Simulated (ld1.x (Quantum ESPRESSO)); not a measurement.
**radium, TM: configuration errors across variants**

```
Element                 : radium (Ra)
Generator               : ld1.x (Quantum ESPRESSO) 7.5
Type                    : norm-conserving Troullier–Martins (Kleinman–Bylander form)
Functional              : PBE
Relativity              : scalar-relativistic
Frozen core             : [Rn]
Valence charge          : 2
Reference configuration : 6d0 7s1 7p1
Partial waves           : 7s (bound): rc 4.20 bohr; 6d (bound, empty): rc 3.75 bohr; 7p (bound): rc 3.85 bohr
Local potential         : the p channel
Core correction         : Bessel-smoothed model core inside 3.55 bohr
```

All-electron excitation energies from the reference (eV): (1) 6d0 7s2 7p0 -2.341; (2) 6d0 7s1 7p0 3.104; (3) 6d0 7s1.5 7p0 -0.172; (4) 6d1 7s0 7p0 4.739; (5) 6d0 7s0 7p2 2.469; (6) 6d0.5 7s1.5 7p0 -1.354; (7) 6d1 7s1 7p0 -0.361.

A true bound ghost makes a file unfit for plane-wave use even where its test errors are small: the radial tests pick states by their node count and pass the ghost by.

Errors AE − PS in meV (a dash: test not solved or not reliable):

| change | (1) | (2) | (3) | (4) | (5) | (6) | (7) | bound ghosts |
| --- | --- | --- | --- | --- | --- | --- | --- | --- |
| base | -10 | -2.7 | -3.6 | -33 | 0.0 | -22 | -41 | s |
| wave 7s (bound): rc 4.20 bohr becomes 7s (bound): rc 2.66 bohr | -19 | -2.8 | -5.9 | -26 | -2.9 | -28 | -41 | s |
| wave 7s (bound): rc 4.20 bohr becomes 7s (bound): rc 3.18 bohr | -12 | -3.0 | -3.9 | -25 | -0.1 | -25 | -41 | s |
| wave 7s (bound): rc 4.20 bohr becomes 7s (bound): rc 3.90 bohr | -10 | -2.7 | -3.6 | -34 | +0.1 | -22 | -41 | s |
| wave 7s (bound): rc 4.20 bohr becomes 7s (bound): rc 4.26 bohr | -10 | -2.7 | -3.7 | -33 | -0.2 | -23 | -41 | s |
| wave 7s (bound): rc 4.20 bohr becomes 7s (bound): rc 5.26 bohr | -20 | -2.2 | -7.6 | -18 | -11 | -28 | -38 | s |
| wave 7s (bound): rc 4.20 bohr becomes 7s (bound): rc 5.82 bohr | -33 | -1.4 | -13 | -7.7 | -26 | -34 | -35 | s |
| wave 7s (bound): rc 4.20 bohr becomes 7s (bound): rc 6.28 bohr | -43 | -0.3 | -16 | -3.8 | -38 | -39 | -32 | s |

Task: Give the same row for: wave 7s (bound): rc 4.20 bohr becomes 7s (bound): rc 4.68 bohr.

Result: -13, -2.6, -4.9, -27, -3.5, -25, -40; bound ghosts: s.

Time and hardware: 9 timed runs behind this needed 2.1 to 3.2 s of wall time each (median 2.2 s), on one thread (processor not recorded).
